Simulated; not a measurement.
Program: an electronic-structure code.

Input:

```yaml
crystal:
  periodic: [false, false, false]
  atoms:
    - { symbol: C, position_ang: [-1.140513, 1.696841, 0.37755] }
    - { symbol: O, position_ang: [-0.245266, 0.882233, 0.198691] }
    - { symbol: B, position_ang: [0.802481, -0.0416, -0.00414] }
    - { symbol: C, position_ang: [0.46418, -1.499637, -0.332727] }
    - { symbol: H, position_ang: [-1.532878, 2.264321, -0.483571] }
    - { symbol: H, position_ang: [-1.535918, 1.848196, 1.39649] }
    - { symbol: H, position_ang: [1.870975, 0.491295, 0.115959] }
    - { symbol: H, position_ang: [-0.60188, -1.755021, -0.369339] }
    - { symbol: H, position_ang: [0.979874, -2.143683, 0.402182] }
    - { symbol: H, position_ang: [0.938936, -1.742946, -1.301094] }
total_charge: 1
magnetization:
  spin_polarized: true
basis:
  gaussian: { orbitals: def2-SVP }
hamiltonian:
  xc: pbe0
  dispersion: d4
neb:
  order_check: false
  images: 5
  f_tol: 0.05
  max_iterations: 8
  final_atoms:
    - { symbol: H, position_ang: [-0.65459066, -1.86871926, 0.0237205] }
    - { symbol: H, position_ang: [1.0773108, -2.47468937, -0.11530097] }
    - { symbol: H, position_ang: [0.6019239, 1.80876457, -0.02870285] }
    - { symbol: H, position_ang: [2.14660612, 0.10644522, -0.14332691] }
    - { symbol: H, position_ang: [-1.81278238, 0.14820125, 0.08624594] }
    - { symbol: H, position_ang: [-1.62538215, 2.08066188, 0.29182508] }
    - { symbol: C, position_ang: [0.40671241, -1.61068617, -0.05389638] }
    - { symbol: B, position_ang: [1.00319491, -0.23368764, -0.07661229] }
    - { symbol: O, position_ang: [0.12845225, 0.95533061, -0.00198818] }
    - { symbol: C, position_ang: [-1.27145419, 1.0883779, 0.01803705] }
  initial_path: idpp
```

Run as:

```bash
$ dft run input.yaml --threads 2 --pin off --max-ram 3072MiB --backend cpu --events-out ev --progress --plain --runs-dir out
```

Does this input run?

The input was rejected before any iteration.

```
Error: 8 input errors — fix all and re-run
  1. invalid value for `neb.final_atoms`: atom 0 is H but atom 0 of crystal.atoms is C — the final endpoint must list the same atoms in the same order
  2. invalid value for `neb.final_atoms`: atom 1 is H but atom 1 of crystal.atoms is O — the final endpoint must list the same atoms in the same order
  3. invalid value for `neb.final_atoms`: atom 2 is H but atom 2 of crystal.atoms is B — the final endpoint must list the same atoms in the same order
  4. invalid value for `neb.final_atoms`: atom 3 is H but atom 3 of crystal.atoms is C — the final endpoint must list the same atoms in the same order
  5. invalid value for `neb.final_atoms`: atom 6 is C but atom 6 of crystal.atoms is H — the final endpoint must list the same atoms in the same order
  6. invalid value for `neb.final_atoms`: atom 7 is B but atom 7 of crystal.atoms is H — the final endpoint must list the same atoms in the same order
  7. invalid value for `neb.final_atoms`: atom 8 is O but atom 8 of crystal.atoms is H — the final endpoint must list the same atoms in the same order
  8. invalid value for `neb.final_atoms`: atom 9 is C but atom 9 of crystal.atoms is H — the final endpoint must list the same atoms in the same order
```

Cost: the PBE0-D4/def2-SVP path search behind this (10 atoms in its input) lasted 0.03 s of wall time on 2 threads of Arm Neoverse V1. The host was shared, and the program was a development build.
